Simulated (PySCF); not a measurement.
C7H6OS.
Structure used (PBE0-D3(BJ)/def2-SVP), in Å, numbered top down from 1:
```xyz
15
C7H6OS angstrom
O     -2.9740   -0.4497   -0.0587
C     -1.9163   -0.9808   -0.3341
C     -0.5728   -0.4136   -0.1776
C      0.4965   -1.2350   -0.5788
C      1.8131   -0.8180   -0.4858
C      2.0764    0.4576    0.0245
C      1.0420    1.2893    0.4292
C     -0.2984    0.8788    0.3388
S     -1.5146    2.0151    0.8780
H     -1.9161   -2.0161   -0.7556
H      0.2624   -2.2282   -0.9739
H      2.6285   -1.4703   -0.8033
H      3.1074    0.8100    0.1083
H      1.2628    2.2832    0.8261
H     -2.5619    1.1891    0.5923
```

Method used: PySCF 2.14.0, PBE0-D3(BJ)/def2-SVP geometry optimisation, gas phase.

Take the most abundant isotopes and a rigid rotor. The values belong to one conformer with, in the numbering `[O:1]=[CH:2][c:3]1[cH:4][cH:5][cH:6][cH:7][c:8]1[SH:9]`, O1–C2–C3–C4 180°, C7–C8–S9–H 180°.

(1) What are A, B and C (GHz)?

(2) Classify the top.

(3) Is it planar, by Δ = Ic − Ia − Ib?

(4) List the rotational levels J(Ka,Kc) to J = 3 (MHz).

(5) Which lines would a microwave search look for?

(6) Estimate the classical rotational partition function at 25 K, 50 K and 200 K.

## Answers

(1) Ia = 233.61, Ib = 384.85, Ic = 618.46 u·Å²; 505379 MHz·u·Å²/I gives 2163, 1313 and 817.2 MHz, that is A = 2.1634, B = 1.3132, C = 0.8172 GHz.

(2) An asymmetric top. Ray's parameter κ = (2B − A − C)/(A − C) = -0.263; −1 is the prolate and +1 the oblate limit.

(3) Planar: Δ = Ic − Ia − Ib = 0.00 u·Å². For a rigid frame Δ = −2 Σ m c², so it vanishes when all atoms lie in the ab plane; here none is more than 0.01 Å from it.

(4) Above 0(0,0):
J = 1: 1(0,1) 2130, 1(1,1) 2981, 1(1,0) 3477
J = 2: 2(0,2) 6229, 2(1,2) 6745, 2(1,1) 8233, 2(2,1) 10784, 2(2,0) 10946
J = 3: 3(0,3) 12060, 3(1,3) 12303, 3(1,2) 15244, 3(2,2) 17175, 3(2,1) 17896, 3(3,1) 22755, 3(3,0) 22790
Those of J = 1 are B + C, A + C and A + B.

(5) The dipole components are |μa| = 2.93 D, |μb| = 0.70 D, |μc| = 0.00 D; the mirror of this Cs structure is the ab plane, so μc vanishes by symmetry and there are no c-type lines. Intensities carry the squares of the components, which stand as 1.00 : 0.06 (a : b). Some lines, for components of 0.1 D or more:

```
type  branch         J(Ka,Kc)    MHz  lower level (cm⁻¹)
   a       Q  5(3,2) ← 5(3,3)    798               1.416
   b       Q  1(1,0) ← 1(0,1)   1346               0.071
   b       Q  3(1,2) ← 3(0,3)   3184               0.402
   b       R  2(0,2) ← 1(1,1)   3248               0.099
   b       Q  5(2,3) ← 5(1,4)   4054               1.174
   b       R  5(3,2) ← 4(4,1)   4256               1.301
   b       Q  4(3,1) ← 4(2,2)   4380               0.913
   b       Q  4(1,3) ← 4(0,4)   4825               0.650
   b       Q  3(3,0) ← 3(2,1)   4894               0.597
   b       R  3(1,3) ← 2(0,2)   6074               0.208
   b       R  4(0,4) ← 3(1,3)   7190               0.410
   b       Q  4(4,0) ← 4(3,1)   7259               1.059
   b       R  4(1,4) ← 3(0,3)   7527               0.402
   a       R  4(2,2) ← 3(2,1)   9475               0.597
   b       R  5(1,4) ← 4(2,3)   9625               0.853
   a       R  5(3,2) ← 4(3,1)  11509               1.059
   b       R  5(5,0) ← 4(4,1)  20566               1.301
```

(6) Point group Cs, symmetry number σ = 1; q = (√π/σ)·√((kT/h)³/(ABC)), k/h = 20836.6 MHz/K: 13800 at 25 K, 39100 at 50 K, 313000 at 200 K.

PBE0-D3(BJ)/def2-SVP frequencies: not computed here. These are rigid-rotor constants of the computed structure; measured ground-state constants (B0) also hold zero-point vibration.

Time and hardware: the PBE0-D3(BJ)/def2-SVP geometry optimisation behind this (15 atoms in its input) needed 2.6 min of wall time on one thread (processor not recorded).
